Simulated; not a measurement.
Reaction (redistribution): `NPB[SiH3]` + `[AlH2][CH2][InH2]` → `[SiH3]B[CH2][InH2]` + `N[PH][AlH2]`

Gas-phase electronic energies from the program, PBE0-D4/def2-TZVP geometries. CCSD(T)/CBS is the MP2 limit (def2-TZVPP, def2-QZVPP) plus CCSD(T) − MP2 in def2-TZVPP, frozen cores. DFT in def2-TZVPP. Elements past krypton have def2 core potentials. For In outer-core shells are correlated without core-valence functions, which leaves a few kJ/mol of doubt a bond. One conformer a species, not always the lowest.

| species | BHLYP-D4 energy (Eh) |
| --- | --- |
| `NPB[SiH3]` | -714.64656 |
| `[AlH2][CH2][InH2]` | -474.15798 |
| `[SiH3]B[CH2][InH2]` | -547.27031 |
| `N[PH][AlH2]` | -641.54422 |

(1) Work out ΔE.

(2) What do rigid-rotor, harmonic-oscillator terms from PBE0-D4/def2-TZVP frequencies (298.15 K, 1 bar) make of the CCSD(T)/CBS value? (Estimate.)

Largest T1 diagnostic among the species: 0.017.

Answers

(1) ΔE = (-547.27031) + (-641.54422) − (-714.64656) − (-474.15798) = -0.00999 Eh = -6.3 kcal/mol. CCSD(T)/CBS gives -8.7 kcal/mol.

(2) The calculation gave: ΔZPE = +1.1 kcal/mol, ΔH = -8.0 kcal/mol, ΔS = -23 J/(mol·K), ΔG = -6.4 kcal/mol.

At CCSD(T), def2-SVP lies +2.6 kcal/mol from the extrapolated value and def2-TZVPP +1.2 kcal/mol. In def2-TZVPP, CCSD(T) changes the Hartree–Fock value by −4.3 kcal/mol (the triples alone add −0.5 kcal/mol) and MP2 changes it by −4.4 kcal/mol.

Wall-clock times of runs on species here (8 to 12 atoms): PBE0-D4/def2-TZVPP single point (4 runs), 2.5 to 4.6 s each; BHLYP-D4/def2-TZVPP single point (4 runs), 2.5 to 5.5 s each; PBE0-D4/def2-TZVP relaxation (4 runs), 25 to 50 s each; PBE0-D4/def2-TZVP vibrational analysis (4 runs), 60 s to 4.7 min each. They ran on 2 to 4 threads of various AMD EPYC, Arm Neoverse and Intel Xeon processors. The hosts were shared with other jobs. The program was a development build.
